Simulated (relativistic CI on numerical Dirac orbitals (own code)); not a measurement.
# Line list: Electric-dipole lines, N3+

Method of calculation: Dirac-Coulomb-Breit CI, separate exchange-only KLI orbitals for each configuration, model QED (radiative potential, 1s self-energy scaled to tabulated hydrogen-like ionisation energies), valence Slater integrals scaled by 0.85, P86 correlation energy added to each configuration (own radial code, finite nucleus).

CI space (outside the closed core 1s2): 2s2, 2s.2p, 2p2, 2p.3s, 2p.3p, 2s.3s, 2s.3p, 2s.3d, 2s.4s, 2s.4p, 2s.4d, 2s.4f, 3s2, 3s.3p, 3p2. Levels of other configurations are missing.

```csv
λ computed (nm),λ measured (nm),Miss (%),Lower,Upper,A (s⁻¹),gf,Branching (%)
22.595,,,2s.2p 3P°_2 [4],2s.4d 3D_3 [42],1.07e+10,5.74e-01,87.0
24.665,24.721,+0.2,2s2 1S_0 [1],2s.3p 1P°_1 [13],1.32e+10,3.62e-01,90.2
26.050,26.045,0.0,2s.2p 1P°_1 [5],2s.4d 1D_2 [43],1.25e+10,6.37e-01,88.8
27.037,27.099,+0.2,2s.2p 1P°_1 [5],2p.3p 1D_2 [35],1.26e+10,6.89e-01,98.2
28.468,28.342,-0.4,2s.2p 3P°_0 [2],2s.3d 3D_1 [17],1.71e+10,6.22e-01,55.5
28.472,28.346,-0.4,2s.2p 3P°_1 [3],2s.3d 3D_2 [18],2.30e+10,1.40e+00,75.0
28.473,28.347,-0.4,2s.2p 3P°_1 [3],2s.3d 3D_1 [17],1.28e+10,4.66e-01,41.6
28.483,,,2s.2p 3P°_2 [4],2s.3d 3D_3 [19],3.07e+10,2.61e+00,100.0
28.484,28.358,-0.4,2s.2p 3P°_2 [4],2s.3d 3D_2 [18],7.67e+09,4.66e-01,25.0
33.570,33.505,-0.2,2s.2p 1P°_1 [5],2s.3d 1D_2 [20],2.21e+10,1.87e+00,99.7
76.416,76.515,+0.1,2s2 1S_0 [1],2s.2p 1P°_1 [5],2.37e+09,6.22e-01,100.0
91.354,92.322,+1.1,2s.2p 3P°_2 [4],2p2 3P_2 [8],1.47e+09,9.22e-01,74.9
91.492,90.806,-0.8,2s.3p 1P°_1 [13],2s.4d 1D_2 [43],1.42e+09,8.90e-01,10.1
102.83,103.62,+0.8,2s.3d 3D_1 [17],2s.4f 3F°_2 [44],3.73e+09,2.96e+00,83.9
102.83,103.61,+0.8,2s.3d 3D_2 [18],2s.4f 3F°_3 [45],3.95e+09,4.38e+00,88.8
113.86,107.87,-5.3 †,2s.3d 1D_2 [20],2s.4f 1F°_3 [47],4.19e+09,5.70e+00,97.8
161.55,171.85,+6.4,2s.2p 1P°_1 [5],2p2 1D_2 [9],3.08e+08,6.03e-01,100.0
338.24,347.97,+2.9,2s.3s 3S_1 [11],2s.3p 3P°_2 [16],1.20e+08,1.02e+00,90.6
429.02,405.89,-5.4,2s.3p 1P°_1 [13],2s.3d 1D_2 [20],5.91e+07,8.15e-01,0.3
505.77,520.57,+2.9,2p.3s 3P°_2 [23],2p.3p 3D_3 [28],4.37e+07,1.17e+00,0.9
```

Wavelengths are those in vacuum, and terms are leading LS components. Brackets give the number of a level in order of energy, since labels repeat. Lines are ranked by strength, with weight on those to low levels. Left out are lines across small gaps between configurations; lines whose two gauges differ by over a factor of 2; and lines with a level that could not be paired with a measured one, unless their gap is large beside the errors found. The table gives the 20 that rank highest among the others. Strong lines can therefore be missing, and weak ones appear. Only the lowest 48 of 58 levels were kept, so lines to higher ones, which can be the strongest, are missing. Levels whose partners in the same complex of configurations lie outside the list can be far off, and so can their lines. Rates are taken at the computed energies, electric ones in the length gauge.

Some lines that rank lower, and whose computed interval differs from the measured one by 3.5 % or more:

```csv
λ computed (nm),λ measured (nm),Miss (%),Lower,Upper,A (s⁻¹)
114.50,118.80,+3.8,2s.3s 1S_0 [12],2p.3s 1P°_1 [24],9.48e+08
120.93,108.63,-10.2 †,2s.3p 3P°_1 [15],2p.3p 3S_1 [29],5.52e+08
120.97,108.67,-10.2 †,2s.3p 3P°_2 [16],2p.3p 3S_1 [29],9.51e+08
358.44,344.46,-3.9,2p.3s 3P°_1 [22],2p.3p 3P_2 [32],2.68e+07
358.58,344.62,-3.9,2p.3s 3P°_0 [21],2p.3p 3P_1 [31],3.58e+07
360.57,346.44,-3.9,2p.3s 3P°_2 [23],2p.3p 3P_2 [32],8.16e+07
361.72,347.55,-3.9,2p.3s 3P°_2 [23],2p.3p 3P_1 [31],4.53e+07
521.72,638.25,+22.3,2s.3s 1S_0 [12],2s.3p 1P°_1 [13],2.71e+07
575.26,1774.7,+208.5 †,2p.3p 3S_1 [29],2s.4p 3P°_2 [38],2.65e+07
575.72,1771.0,+207.6 †,2p.3p 3S_1 [29],2s.4p 3P°_1 [37],2.64e+07
672.96,835.41,+24.1,2s.4s 1S_0 [33],2s.4p 1P°_1 [39],4.09e+07
743.04,711.13,-4.3,2s.3p 3P°_1 [15],2s.3d 3D_2 [18],8.18e+06
```

The measured wavelength is the one that follows from the two measured levels. The miss is the computed interval less the measured one, in per cent of the measured one, so a positive miss means too short a wavelength. Of the 32 lines shown, 30 have both levels paired with measured ones; the size of their miss is 3.3 % in the median and 208.5 % at most. For the 25 without † the median is 1.1 % and the largest 24.1 %. Even a pair in which no doubt was found can be wrongly paired or wrongly tabulated, most likely where its miss stands apart from the others of its configuration. The computed wavelengths are no substitute for measured ones, and since a rate goes as the third or a higher power of the interval, an error in the interval enters the rate several times over. A blank means that a level of the line was not paired with a measured one, not that no measurement exists; such lines were not tested and can miss by more.

† marks a line with a level whose pairing or tabulated value may be wrong. The reasons (energies in cm⁻¹) are:
- 2p.3p 3S_1 [29]; 2s.4f 1F°_3 [47]: in each case the tabulated value was read from a scan.

Correlation outside the listed configurations is missing or only estimated. Rates and lifetimes follow the computed energies, as ν³ (E1, M1) or ν⁵ (E2), and can be off by large factors. Over the whole run, shown here or not, 41 excited levels up to 521863 cm⁻¹ could be paired with measured ones (the extract of the measured tables used here holds 51 up to that energy). Computed and measured energies differ by 1386 cm⁻¹ on average and 9727 at most. Of these pairs 2 are doubtful; for the other 39 the mean difference is 1072 cm⁻¹ and the largest 3900. Levels without a partner can miss by more.

The 5 pairs that miss most, in cm⁻¹ above the ground level. Purity is the weight of the leading LS term in the computed level. A pair is called doubtful where the pairing or the tabulated value may be wrong.

| Level | Measured | Computed | Miss | Purity (%) | Paired by | Pairing |
| --- | --- | --- | --- | --- | --- | --- |
| 2p2 1D_2 | 188882 | 192763 | +3880 | 99 | term | no doubt found |
| 2s.3s 1S_0 | 388855 | 386270 | -2585 | 96 | term | no doubt found |
| 2p.3p 3S_1 | 498046 | 488318 | -9727 | 73 | term | doubtful: the tabulated value was read from a scan |
| 2p.3p 1S_0 | 515570 | 519469 | +3900 | 77 | term | no doubt found |
| 2s.4f 1F°_3 | 521863 | 516576 | -5286 | 100 | term | doubtful: the tabulated value was read from a scan |

Measured levels: Moore, Selected Tables of Atomic Spectra, NSRDS-NBS 3, section 4. The table was read from a scan.

(1) From the first table, what is the computed radiative lifetime of 2s.4d 1D_2?

Answers

(1) The listed rates from this level add up to about 1.39e+10 s⁻¹, 99 % of its decay; with all channels τ = 7.10e-11 s.

The calculation behind this needed 0.53 s of wall time on one thread (processor not recorded).
